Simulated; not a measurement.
Values are calculated unless marked as measured or tabulated.
The tellurium ion Te3+, configuration [Kr] 4d8 5s2 5p3 (not the ground configuration).

Level of theory: scalar-relativistic Kohn-Sham, LDA (Slater exchange, Perdew-Wang correlation), spin-polarised, spherical densities, finite nucleus; open shells are filled with parallel spins first (spin-orbit coupling, left out, can overturn this in heavy ions); Fermi nuclear charge, rms radius 4.7423 fm (a radial shooting solver on a logarithmic mesh with Libxc functionals).

Energy parts (eV):
part                       energy
total                 -184585.336
kinetic                193351.437
electron-nucleus      -444389.913
Hartree                 71025.544
exchange-correlation    -4572.404

Orbitals (lengths in bohr, moments of r in powers of bohr):
[
 {"orbital": "1s up", "occ.": "1", "eigenvalue (eV)": "-31642.01", "<r>": "0.02784", "<r^4>": "2.880e-06"},
 {"orbital": "1s down", "occ.": "1", "eigenvalue (eV)": "-31641.83", "<r>": "0.02784", "<r^4>": "2.880e-06"},
 {"orbital": "2s up", "occ.": "1", "eigenvalue (eV)": "-4897.642", "<r>": "0.1200", "<r^4>": "0.0004940"},
 {"orbital": "2s down", "occ.": "1", "eigenvalue (eV)": "-4896.883", "<r>": "0.1200", "<r^4>": "0.0004940"},
 {"orbital": "2p up", "occ.": "3", "eigenvalue (eV)": "-4404.590", "<r>": "0.1048", "<r^4>": "0.0003560"},
 {"orbital": "2p down", "occ.": "3", "eigenvalue (eV)": "-4403.922", "<r>": "0.1048", "<r^4>": "0.0003559"},
 {"orbital": "3s up", "occ.": "1", "eigenvalue (eV)": "-1014.595", "<r>": "0.3226", "<r^4>": "0.02152"},
 {"orbital": "3s down", "occ.": "1", "eigenvalue (eV)": "-1013.992", "<r>": "0.3225", "<r^4>": "0.02149"},
 {"orbital": "3p up", "occ.": "3", "eigenvalue (eV)": "-854.3277", "<r>": "0.3205", "<r^4>": "0.02261"},
 {"orbital": "3p down", "occ.": "3", "eigenvalue (eV)": "-853.6774", "<r>": "0.3204", "<r^4>": "0.02256"},
 {"orbital": "3d up", "occ.": "5", "eigenvalue (eV)": "-611.4478", "<r>": "0.2967", "<r^4>": "0.01992"},
 {"orbital": "3d down", "occ.": "5", "eigenvalue (eV)": "-610.6551", "<r>": "0.2967", "<r^4>": "0.01987"},
 {"orbital": "4s up", "occ.": "1", "eigenvalue (eV)": "-212.2271", "<r>": "0.7568", "<r^4>": "0.6137"},
 {"orbital": "4s down", "occ.": "1", "eigenvalue (eV)": "-209.8696", "<r>": "0.7565", "<r^4>": "0.6126"},
 {"orbital": "4p up", "occ.": "3", "eigenvalue (eV)": "-161.7420", "<r>": "0.8079", "<r^4>": "0.8355"},
 {"orbital": "4p down", "occ.": "3", "eigenvalue (eV)": "-159.3668", "<r>": "0.8075", "<r^4>": "0.8330"},
 {"orbital": "4d up", "occ.": "5", "eigenvalue (eV)": "-87.4747", "<r>": "0.9277", "<r^4>": "1.673"},
 {"orbital": "4d down", "occ.": "3", "eigenvalue (eV)": "-85.0457", "<r>": "0.9261", "<r^4>": "1.658"},
 {"orbital": "4f up", "occ.": "0", "eigenvalue (eV)": "-17.6302", "<r>": "1.841", "<r^4>": "41.63"},
 {"orbital": "4f down", "occ.": "0", "eigenvalue (eV)": "-15.2342", "<r>": "1.961", "<r^4>": "59.32"},
 {"orbital": "5s up", "occ.": "1", "eigenvalue (eV)": "-49.5386", "<r>": "1.810", "<r^4>": "19.31"},
 {"orbital": "5s down", "occ.": "1", "eigenvalue (eV)": "-46.7350", "<r>": "1.818", "<r^4>": "19.99"},
 {"orbital": "5p up", "occ.": "3", "eigenvalue (eV)": "-37.0748", "<r>": "2.063", "<r^4>": "33.28"},
 {"orbital": "5p down", "occ.": "0", "eigenvalue (eV)": "-34.4063", "<r>": "2.094", "<r^4>": "36.11"},
 {"orbital": "6s up", "occ.": "0", "eigenvalue (eV)": "-18.1000", "<r>": "3.779", "<r^4>": "350.7"},
 {"orbital": "6s down", "occ.": "0", "eigenvalue (eV)": "-17.2217", "<r>": "3.912", "<r^4>": "401.3"}
]

The highest occupied level is 5p up at -37.075 eV. The density falls to 0.001 e/bohr^3 at r = 3.70 bohr. Spin moment in Bohr magnetons: 5. Summed over all electrons, <r^2> = 37.56 bohr^2, which gives a Langevin (diamagnetic) susceptibility term of -29.8 x 10^-6 cm^3/mol. The spin density at the nucleus is -2.477 e/bohr^3 (1s -0.724, 2s -1.195, 3s -0.252, 4s -0.456, 5s 0.149). The electron density at the nucleus is 2.341e+05 e/bohr^3 (large components only).

The run behind this took 0.28 s (wall time) on one thread (processor not recorded).
